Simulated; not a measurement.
Reactions of C$_{2}$H$_{4}$ClF (`CC(F)Cl`).

Computed with an electronic-structure code on PBE0-D4/def2-TZVP structures; ΔE is electronic, products minus reactants. CCSD(T)/CBS is the MP2 limit (def2-TZVPP, def2-QZVPP) plus CCSD(T) − MP2 in def2-TZVPP, frozen cores. This one scheme is used for every species. Functionals use def2-TZVPP. B3LYP here is the variant with VWN-RPA as its local correlation; programs differ in this. Elements past krypton have def2 core potentials. For Ga, I, In, Se outer-core shells are correlated without core-valence functions, which leaves a few kJ/mol of doubt a bond. Scalar relativity is left out up to krypton. One conformer a species, not always the lowest.

```
                                                 reaction  B3LYP-D4 (kcal/mol)  CCSD/CBS(def2) (kcal/mol)
            `CC(F)Cl` + `N=C(O)Cl` → `COC(=N)Cl` + `FCCl`                 19.2                       20.4
             `CC(F)Cl` + `[SiH3]S` → `CC(F)S[SiH3]` + HCl                 -0.5                       -0.4
                        `CC(F)Cl` + H₂O → `OC(F)Cl` + CH₄                  0.4                        3.8
                            `CC(F)Cl` + H₂ → `CCCl` + H–F                -19.1                      -22.9
                            `CC(F)Cl` + H₂ → `FCCl` + CH₄                -11.4                      -11.2
`CC(F)Cl` + `[NH2][GaH][OH]` → `CC(F)[O][GaH][NH2]` + HCl                 -5.0                       -4.3
                         `CC(F)Cl` + HI → `CC(Cl)I` + H–F                 -1.6                       -4.8
       `CC(F)Cl` + `[SeH][InH2]` → `C[Se][InH2]` + `FCCl`                  8.3                        9.1
```

(1) Give the CCSD(T)/CBS values in the same order. (Estimate.)

Largest T1 diagnostic: 0.014, for `[NH2][GaH][OH]`.

Results:

(1) The program gave: 20.4, -0.9, 3.6, -22.1, -10.3, -4.1, -6.1, 8.7 kcal/mol.

Wall times of runs on species here (2 to 13 atoms): PBE0-D4/def2-TZVPP single point (19 runs), 0.05 to 14 s each on 2 to 4 threads, plus one NVIDIA H100 GPU for one of the runs; PBE0-D4/def2-TZVP vibrational analysis (18 runs), 0.15 s to 7.5 min each on 2 to 4 threads, plus one NVIDIA H100 GPU for one of the runs. They ran on various AMD EPYC and Arm Neoverse processors (where recorded). Some hosts and some GPUs were shared, so the times are rough. The program was a development build.
